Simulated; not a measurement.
Results of a calculation; reference values are marked as such.
Correlation energies from several functionals, in hartree. Species: Cd [Kr] 4d10 5s2; B4+ 1s1; Ga3+ [Ar] 3d10. Code: a radial shooting solver on a logarithmic mesh with Libxc functionals. Model: non-relativistic Kohn-Sham, exchange-only B88, spin-polarised, spherical densities, point nucleus. Every spin shell is full or empty, so the densities are truly spherical. Functionals are evaluated on that one density, not self-consistently.

| functional | Cd | B4+ | Ga3+ |
|---|---|---|---|
| PW92 | -4.5488 | -0.040561 | -2.6239 |
| VWN5 | -4.5686 | -0.040490 | -2.6365 |
| Chachiyo | -4.4877 | -0.040136 | -2.5856 |
| PBE | -2.5317 | -0.0061918 | -1.3848 |
| P86 | -2.8727 | 0.0041361 | -1.5673 |
| PW91 | -2.7348 | -0.0083110 | -1.5056 |
| OP (B88) | -2.3486 | 0 | -1.3560 |
| revTPSS | -2.5672 | 0 | -1.4068 |
| B95 | -3.0753 | 0 | -1.6698 |
| Tao-Mo | -2.4447 | 0 | -1.3223 |

Timing: 3 timed runs behind this needed 0.08 to 0.31 s of wall time each, on one thread (processor not recorded).
